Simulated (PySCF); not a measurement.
## The third ionisation energy along the noble gases

All values are computed (PySCF 2.14, energy differences of UHF-based or UKS calculations, no spin-orbit coupling). Values in eV. The last column holds reference values (NIST; (s) semi-empirical, (t) theoretical, else measured). Unmarked ones compare directly (S terms, centres of terms, or small fine structure); those marked * lie between the lowest fine-structure levels and include a spin-orbit shift.

```tsv
element	configurations	CCSD (valence)	LDA	PBE	PBE0	r2SCAN	SCS-MP2 (valence and next inner shell)	reference
Ne (x2c-QZVPPall, spin-free X2C)	[He] 2s2 2p4 → [He] 2s2 2p3	63.183	63.628	63.879	63.732	63.609	63.283	63.423 *
Ar (x2c-QZVPPall, spin-free X2C)	[Ne] 3s2 3p4 → [Ne] 3s2 3p3	40.447	40.841	40.711	40.712	40.675	40.451	40.735 ± 0.012 (s) *
Kr (x2c-QZVPPall, spin-free X2C)	[Ar] 3d10 4s2 4p4 → [Ar] 3d10 4s2 4p3	35.303	35.843	35.524	35.542	35.623	35.368	35.838 ± 0.02 *
Xe (x2c-QZVPPall, spin-free X2C)	[Kr] 4d10 5s2 5p4 → [Kr] 4d10 5s2 5p3	30.284	30.867	30.509	30.528	30.523	30.356	31.05 ± 0.04 (s) *
Rn (x2c-QZVPPall, spin-free X2C)	[Xe] 4f14 5d10 6s2 6p4 → [Xe] 4f14 5d10 6s2 6p3	n/a	29.065	28.681	28.690	28.604	28.516	29.4 ± 1 (s) *
```

For Rn a determinant mixes LS terms or the coupling is close to jj, so these rows are model values.

"Valence" correlates the outer s and p shells and, in groups 3 to 12 and the f block, the outer d or f shell, open or full, or the next shell where the ion has no valence electron left; the wider scheme adds the next inner shell.
